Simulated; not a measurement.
Input:
A basis named .json is the Basis Set Exchange file of that set.

Input:
```yaml
crystal:
  periodic: [false, false, false]
  atoms:
    - {symbol: Bi, position_ang: [-0.00000000, -0.00000000, -1.31947480]}
    - {symbol: Bi, position_ang: [0.00000000, 0.00000000, 1.31947480]}
basis:
  gaussian:
    orbitals: def2-QZVPPD.json
    fitting: {mean_field: def2-universal-jkfit, correlation: def2-QZVPPD-RIFIT.json}
total_charge: 1
magnetization: {spin_polarized: true, initial_magnetization: 1}
correlation: {method: mp2, electrons: outside_noble_gas}
```

Question: Predict the final energy.

Answer: -427.05835 Eh (RI-MP2/def2-QZVPPD). The basis has 176 functions.

This state (charge 1, doublet) is run at the relaxed geometry of the species with charge 0 and multiplicity 1.

The determinant is spin-contaminated: <S^2> is 1.42 against 0.75 for a pure state.
